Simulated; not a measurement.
Input:

```yaml
crystal:
  periodic: [false, false, false]
  atoms:
    - { symbol: Al, position_ang: [0.0249, 0.87626, -0.639428] }
    - { symbol: H, position_ang: [-0.019963, -0.356118, 2.162181] }
    - { symbol: C, position_ang: [1.776207, 0.03151, -0.950001] }
    - { symbol: H, position_ang: [1.701171, -1.065223, -1.105734] }
    - { symbol: H, position_ang: [2.261691, 0.46364, -1.852739] }
    - { symbol: H, position_ang: [2.47074, 0.215115, -0.102775] }
    - { symbol: C, position_ang: [-1.743995, 0.08684, -0.989993] }
    - { symbol: H, position_ang: [-1.696691, -1.007101, -1.174471] }
    - { symbol: H, position_ang: [-2.442661, 0.265379, -0.144964] }
    - { symbol: H, position_ang: [-2.208642, 0.556285, -1.885051] }
    - { symbol: Cl, position_ang: [0.049883, 2.918967, 0.035175] }
    - { symbol: H, position_ang: [-0.01284, 0.394748, 2.314302] }
basis:
  gaussian: { orbitals: def2-SVP }
hamiltonian:
  xc: revpbe
md:
  timestep: 0.5
  n_steps: 200
  ensemble: nve
  temperature: 100.0
  initial_velocities: maxwell_boltzmann
  seed: 10171
```

Command:

```bash
$ dft run input.yaml --threads 2 --pin off --max-ram 3072MiB --backend cpu --events-out ev --progress --plain --runs-dir out
```

Hardware: 2 threads of Arm Neoverse V2, on a shared host.

Roughly how long does this run take, and how much memory?

5.3 min, with a peak of 0.13 GiB, for 201 ionic steps.
